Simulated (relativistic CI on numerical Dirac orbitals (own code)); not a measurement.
# No⁴²⁺: q coefficients and field-shift factors

Method of calculation: Dirac-Coulomb-Breit CI, KLI orbitals optimised for each configuration, derivatives by finite differences, unscaled Slater integrals, QED left out (own radial code, finite nucleus).

Configuration list (outside the closed core [Kr] 4d10): 4f14, 4f13.5s, 4f12.5s2, 4f13.5p, 4f12.5s.5p, 4f13.5d, 4f12.5p2, 4f12.5s.5d. Levels of other configurations are missing.

With x = (α/α₀)² − 1 an excitation energy changes as ω = ω₀ + qx; K = 2q/ω₀ is the relative enhancement. Terms are leading LS components, so labels can repeat. The field-shift factor is F = δν/δ⟨r²⟩ for the transition from the lowest level.

Lowest level 4f14 1S_0.

```
        Level  ω₀ (cm⁻¹)    q (cm⁻¹)       K  F (GHz/fm²)
4f13.5s 3F°_4    2293657  -2.747e+06    -2.4        11900
4f13.5s 1F°_3    2302606  -2.742e+06   -2.38        11900
4f13.5s 3F°_2    2469493  -2.586e+06   -2.09        11900
4f13.5s 3F°_3    2476180  -2.583e+06   -2.09        11900
 4f13.5p 3D_3    3038163  -2.538e+06   -1.67         2070
 4f13.5p 3G_4    3042840  -2.537e+06   -1.67         2070
 4f13.5p 3G_3    3213302  -2.378e+06   -1.48         2110
 4f13.5p 3F_2    3226577   -2.37e+06   -1.47         2100
 4f13.5p 3G_5    4252127     -658400   -0.31          290
 4f13.5p 1D_2    4257439     -655900  -0.308          290
 4f13.5p 1F_3    4269742     -657800  -0.308          291
 4f13.5p 3F_4    4283066     -656400  -0.307          291
 4f13.5p 3D_1    4415338     -496300  -0.225          324
```

At this charge energies of transitions that change n are usually good to better than 1 %, and those within a shell (Δn = 0) to a few per cent.
